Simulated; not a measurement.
Relaxation of [H3O2]+ (intended: SMILES O[OH2+]; every atom displaced at random, sigma 0.30 A). Method: frozen-core CCSD(T)/def2-TZVP, restricted.

Input:
```yaml
crystal:
  periodic: [false, false, false]
  atoms:
    - { symbol: O, position_ang: [1.0096, -0.4324, 0.1199] }
    - { symbol: O, position_ang: [-0.4845, 0.3635, -0.0923] }
    - { symbol: H, position_ang: [1.1161, -0.6318, -0.6016] }
    - { symbol: H, position_ang: [-0.6603, 1.3663, 0.4176] }
    - { symbol: H, position_ang: [-0.9808, -0.6657, 0.1564] }
basis:
  gaussian: { orbitals: def2-TZVP }
correlation:
  method: ccsd_t
scf:
  omitted_lower_state_checks: [cluster_reference, increment]
total_charge: 1
magnetization:
  spin_polarized: false
relax:
  f_tol: 0.004
  max_steps: 150
  escape_saddle: false
```

Output:

```
[...]
perturbative tasks: 0 of 1650
perturbative tasks: 83 of 1650
perturbative tasks: 166 of 1650
perturbative tasks: 249 of 1650
perturbative tasks: 332 of 1650
perturbative tasks: 415 of 1650
perturbative tasks: 498 of 1650
perturbative tasks: 581 of 1650
perturbative tasks: 664 of 1650
perturbative tasks: 747 of 1650
perturbative tasks: 830 of 1650
perturbative tasks: 913 of 1650
perturbative tasks: 996 of 1650
perturbative tasks: 1079 of 1650
perturbative tasks: 1162 of 1650
perturbative tasks: 1245 of 1650
perturbative tasks: 1328 of 1650
perturbative tasks: 1411 of 1650
perturbative tasks: 1494 of 1650
perturbative tasks: 1577 of 1650
perturbative correction -0.46174325 eV, -0.0169687514 hartree
the calculation of the forces begins
relax step   7: F+E_penalty+E_count = -4125.82579196 eV  Δ(F+E_penalty+E_count) = +1.464e-4 eV  max|allowed force component| = 5.156e-2 eV/Å  Δτ_max = 0.0071 Å  (35 SCF iters, rejected (line search))
these checks for a lower state are left out or cut short: starts, cluster_reference, orbital_swaps, neighbouring_geometries, increment
integrals: 0.06 GiB planned
612 factors; integrals over basis functions are off by at most 1.1e-3 eV
mean field: 0.11 GiB planned
mean field evaluation 64: about -4111.9765 eV, gradient 4.1e-1 eV
mean field -4111.97692294 eV, -151.1123647200 hartree, gradient 3.2e-6 eV, S^2 0.000000; 0 other end points of the search recorded, 0 dependent functions left out
2 core orbitals not correlated
reference -4111.97692294 eV, -151.1123647200 hartree; 7, 7 occupied and 71, 71 virtual orbitals, 612 factors
densities: 0.28 GiB planned
second order -13.01946600 eV of doubles, -0.00000000 eV of singles
coupled cluster: 0.20 GiB planned
cycle   1  -12.99259465 eV  change    2.7e-2 eV  update   6.9e-2  0.16 s
cycle   2  -13.32206771 eV  change   -3.3e-1 eV  update   2.1e-2  0.13 s
cycle   3  -13.39237058 eV  change   -7.0e-2 eV  update   1.0e-2  0.14 s
cycle   4  -13.38690374 eV  change    5.5e-3 eV  update   2.6e-3  0.14 s
cycle   5  -13.38780615 eV  change   -9.0e-4 eV  update   1.3e-3  0.12 s
cycle   6  -13.38790884 eV  change   -1.0e-4 eV  update   4.1e-4  0.11 s
cycle   7  -13.38778929 eV  change    1.2e-4 eV  update   1.5e-4  0.13 s
cycle   8  -13.38779204 eV  change   -2.8e-6 eV  update   5.0e-5  0.14 s
cycle   9  -13.38779451 eV  change   -2.5e-6 eV  update   1.6e-5  0.14 s
cycle  10  -13.38779734 eV  change   -2.8e-6 eV  update   6.7e-6  0.15 s
perturbative tasks: 0 of 1650
perturbative tasks: 83 of 1650
perturbative tasks: 166 of 1650
perturbative tasks: 249 of 1650
perturbative tasks: 332 of 1650
perturbative tasks: 415 of 1650
perturbative tasks: 498 of 1650
perturbative tasks: 581 of 1650
perturbative tasks: 664 of 1650
perturbative tasks: 747 of 1650
perturbative tasks: 830 of 1650
perturbative tasks: 913 of 1650
perturbative tasks: 996 of 1650
perturbative tasks: 1079 of 1650
perturbative tasks: 1162 of 1650
perturbative tasks: 1245 of 1650
perturbative tasks: 1328 of 1650
perturbative tasks: 1411 of 1650
perturbative tasks: 1494 of 1650
perturbative tasks: 1577 of 1650
perturbative correction -0.46152843 eV, -0.0169608570 hartree
the calculation of the forces begins
relax step   8: F+E_penalty+E_count = -4125.82624871 eV  Δ(F+E_penalty+E_count) = -3.103e-4 eV  max|allowed force component| = 4.802e-3 eV/Å  Δτ_max = 0.0035 Å  (35 SCF iters, accepted)
these checks for a lower state are left out or cut short: starts, cluster_reference, orbital_swaps, neighbouring_geometries, increment
integrals: 0.06 GiB planned
612 factors; integrals over basis functions are off by at most 1.1e-3 eV
mean field: 0.11 GiB planned
mean field -4111.97699801 eV, -151.1123674787 hartree, gradient 5.6e-6 eV, S^2 0.000000; 0 other end points of the search recorded, 0 dependent functions left out
2 core orbitals not correlated
reference -4111.97699801 eV, -151.1123674787 hartree; 7, 7 occupied and 71, 71 virtual orbitals, 612 factors
densities: 0.28 GiB planned
second order -13.01933821 eV of doubles, -0.00000000 eV of singles
coupled cluster: 0.20 GiB planned
cycle   1  -12.99249176 eV  change    2.7e-2 eV  update   6.9e-2  0.15 s
cycle   2  -13.32196997 eV  change   -3.3e-1 eV  update   2.1e-2  0.14 s
cycle   3  -13.39229048 eV  change   -7.0e-2 eV  update   1.0e-2  0.14 s
cycle   4  -13.38682003 eV  change    5.5e-3 eV  update   2.6e-3  0.12 s
cycle   5  -13.38772234 eV  change   -9.0e-4 eV  update   1.3e-3  0.15 s
cycle   6  -13.38782550 eV  change   -1.0e-4 eV  update   4.1e-4  0.12 s
cycle   7  -13.38770531 eV  change    1.2e-4 eV  update   1.5e-4  0.12 s
cycle   8  -13.38770866 eV  change   -3.3e-6 eV  update   5.0e-5  0.14 s
cycle   9  -13.38771047 eV  change   -1.8e-6 eV  update   1.6e-5  0.13 s
cycle  10  -13.38771380 eV  change   -3.3e-6 eV  update   6.7e-6  0.12 s
perturbative tasks: 0 of 1650
perturbative tasks: 83 of 1650
perturbative tasks: 166 of 1650
perturbative tasks: 249 of 1650
perturbative tasks: 332 of 1650
perturbative tasks: 415 of 1650
perturbative tasks: 498 of 1650
perturbative tasks: 581 of 1650
perturbative tasks: 664 of 1650
perturbative tasks: 747 of 1650
perturbative tasks: 830 of 1650
perturbative tasks: 913 of 1650
perturbative tasks: 996 of 1650
perturbative tasks: 1079 of 1650
perturbative tasks: 1162 of 1650
perturbative tasks: 1245 of 1650
perturbative tasks: 1328 of 1650
perturbative tasks: 1411 of 1650
perturbative tasks: 1494 of 1650
perturbative tasks: 1577 of 1650
perturbative correction -0.46153879 eV, -0.0169612379 hartree
the calculation of the forces begins
relax step   9: F+E_penalty+E_count = -4125.82625060 eV  Δ(F+E_penalty+E_count) = -1.890e-6 eV  max|allowed force component| = 4.433e-4 eV/Å  Δτ_max = 0.0005 Å  (26 SCF iters, accepted)
these checks for a lower state are left out or cut short: cluster_reference, increment
integrals: 0.06 GiB planned
612 factors; integrals over basis functions are off by at most 1.1e-3 eV
mean field: 0.11 GiB planned
mean field -4111.97699801 eV, -151.1123674787 hartree, gradient 5.6e-6 eV, S^2 0.000000; 1 other end points of the search recorded, 0 dependent functions left out
2 core orbitals not correlated
reference -4111.97699801 eV, -151.1123674787 hartree; 7, 7 occupied and 71, 71 virtual orbitals, 612 factors
densities: 0.28 GiB planned
second order -13.01933821 eV of doubles, -0.00000000 eV of singles
coupled cluster: 0.20 GiB planned
cycle   1  -12.99249176 eV  change    2.7e-2 eV  update   6.9e-2  0.23 s
cycle   2  -13.32196997 eV  change   -3.3e-1 eV  update   2.1e-2  0.21 s
cycle   3  -13.39229048 eV  change   -7.0e-2 eV  update   1.0e-2  0.22 s
cycle   4  -13.38682003 eV  change    5.5e-3 eV  update   2.6e-3  0.19 s
cycle   5  -13.38772234 eV  change   -9.0e-4 eV  update   1.3e-3  0.19 s
cycle   6  -13.38782554 eV  change   -1.0e-4 eV  update   4.1e-4  0.21 s
cycle   7  -13.38770531 eV  change    1.2e-4 eV  update   1.5e-4  0.25 s
cycle   8  -13.38770868 eV  change   -3.4e-6 eV  update   5.0e-5  0.22 s
cycle   9  -13.38771042 eV  change   -1.7e-6 eV  update   1.6e-5  0.21 s
cycle  10  -13.38771383 eV  change   -3.4e-6 eV  update   6.7e-6  0.23 s
perturbative tasks: 0 of 1650
perturbative tasks: 83 of 1650
perturbative tasks: 166 of 1650
perturbative tasks: 249 of 1650
perturbative tasks: 332 of 1650
perturbative tasks: 415 of 1650
perturbative tasks: 498 of 1650
perturbative tasks: 581 of 1650
perturbative tasks: 664 of 1650
perturbative tasks: 747 of 1650
perturbative tasks: 830 of 1650
perturbative tasks: 913 of 1650
perturbative tasks: 996 of 1650
perturbative tasks: 1079 of 1650
perturbative tasks: 1162 of 1650
perturbative tasks: 1245 of 1650
perturbative tasks: 1328 of 1650
perturbative tasks: 1411 of 1650
perturbative tasks: 1494 of 1650
perturbative tasks: 1577 of 1650
perturbative correction -0.46153880 eV, -0.0169612381 hartree
the calculation of the forces begins
Total energy: -4125.82625064 eV, -151.6213181254 hartree
Atom 0 at     0.845067    -0.359901     0.209197 Å, force     0.000056    -0.000147     0.000012 eV/Å
Atom 1 at    -0.460461     0.196952    -0.131060 Å, force     0.000100     0.000443     0.000142 eV/Å
Atom 2 at     1.219491    -0.467197    -0.693855 Å, force    -0.000106    -0.000004     0.000023 eV/Å
Atom 3 at    -0.493531     1.062033     0.346944 Å, force    -0.000124    -0.000174    -0.000181 eV/Å
Atom 4 at    -1.110465    -0.431987     0.268773 Å, force     0.000074    -0.000118     0.000004 eV/Å
Dipole moment:    -0.436939     0.183348    -0.055565 e Å
Checks for a lower state left out: cluster_reference, increment
```

Vibrations at the relaxed geometry, end of the output:

```
perturbative tasks: 996 of 1650
perturbative tasks: 1079 of 1650
perturbative tasks: 1162 of 1650
perturbative tasks: 1245 of 1650
perturbative tasks: 1328 of 1650
perturbative tasks: 1411 of 1650
perturbative tasks: 1494 of 1650
perturbative tasks: 1577 of 1650
perturbative correction -0.46138243 eV, -0.0169554917 hartree
the calculation of the forces begins
Total energy: -4125.82624419 eV, -151.6213178883 hartree
Atom 0 at     0.845067    -0.359901     0.209197 Å, force     0.000051    -0.000145     0.000009 eV/Å
Atom 1 at    -0.460461     0.196952    -0.131060 Å, force     0.000104     0.000439     0.000137 eV/Å
Atom 2 at     1.219491    -0.467197    -0.693855 Å, force    -0.000110    -0.000001     0.000028 eV/Å
Atom 3 at    -0.493531     1.062033     0.346944 Å, force    -0.000122    -0.000176    -0.000180 eV/Å
Atom 4 at    -1.110465    -0.431987     0.268773 Å, force     0.000077    -0.000117     0.000006 eV/Å
Dipole moment:    -0.436938     0.183348    -0.055565 e Å
Vibrations: 425.27 856.81 1044.51 1160.95 1462.03 1630.77 3508.56 3582.87 3621.78 cm⁻¹, zero-point energy 1.072062 eV
Checks for a lower state left out: cluster_reference, increment
```

Outcome: the intended bonds are there; minimum. Bonds are judged by distance (1.2 times the sum of covalent radii, 1.32 for bridging hydrogen, 1.5 where pieces are held stiffly; atoms across a flat four-ring of two O, N, S or halogen bridges, and doubly bridged s-block atoms, are not joined).
